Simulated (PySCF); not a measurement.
**31P chemical shifts**

Theory: geometry: GFN2-xTB, PBE0/pcSseg-1 with gauge-including orbitals, in PySCF (rapidly exchanging positions averaged, single conformer, no solvent model, non-relativistic).

Shieldings were converted by a linear fit to measured shifts: 31P (scatter 18.1 ppm rms vs H3PO4, solution or neat liquid). Occasional misses reach two or three times the rms, and more in compound classes unlike the fitted ones.

**Question.** Give the 31P shifts of `CC(C)[P@@](P)(=S)C1CC1`, `C=C[PH](=O)C=C`, `O=Cc1[nH]ccp1`, `C[C@@]1(C#N)C[C@@H]1[SiH2]P`, `C#C[Si@@](N)(P)C(=C)C`.

**Answer.** 
```tsv
compound	environment	δ (ppm)
[CH3:1][CH:2]([CH3:3])[P@@:4]([PH2:5])(=[S:6])[CH:7]1[CH2:8][CH2:9]1	P4: phosphorus bonded to 2 C, P, S	52.7
[CH3:1][CH:2]([CH3:3])[P@@:4]([PH2:5])(=[S:6])[CH:7]1[CH2:8][CH2:9]1	P5: phosphorus bonded to P, 2 H	-122.8
C=C[PH](=O)C=C	phosphorus bonded to 2 C, O, H	-15.4
O=Cc1[nH]ccp1	phosphorus bonded to 2 C, in a 5-membered ring	152.9
C[C@@]1(C#N)C[C@@H]1[SiH2]P	phosphorus bonded to Si, 2 H	-252.8
C#C[Si@@](N)(P)C(=C)C	phosphorus bonded to Si, 2 H	-223.6
```

**Question.** Order these by 31P shift, lowest first.
A. C=PCC(C)=O
B. CO[C@H](C)C#P
C. C=C[C@@H](C#N)[Si@@H](C)P
D. C#C[P@](C)(=N)CC(C)=O
E. CC(C)(C)C/P=C\F
F. COCCC#P

**Answer.** C (-246.9 ppm, phosphorus bonded to Si, 2 H), D (-22.3 ppm, phosphorus bonded to 3 C, N), F (-6.3 ppm, phosphorus bonded to C), B (13.8 ppm, phosphorus bonded to C), E (151.5 ppm, phosphorus bonded to 2 C), A (261.5 ppm, phosphorus bonded to 2 C).

Time and hardware: 11 timed runs behind this (PBE0/pcSseg-1 NMR shielding; inputs of 11 to 23 atoms) needed 12 s to 2.4 min of wall time each (median 45 s), on one thread of various Arm Neoverse and Intel Xeon processors (where recorded). Some hosts were shared, so the times are rough.
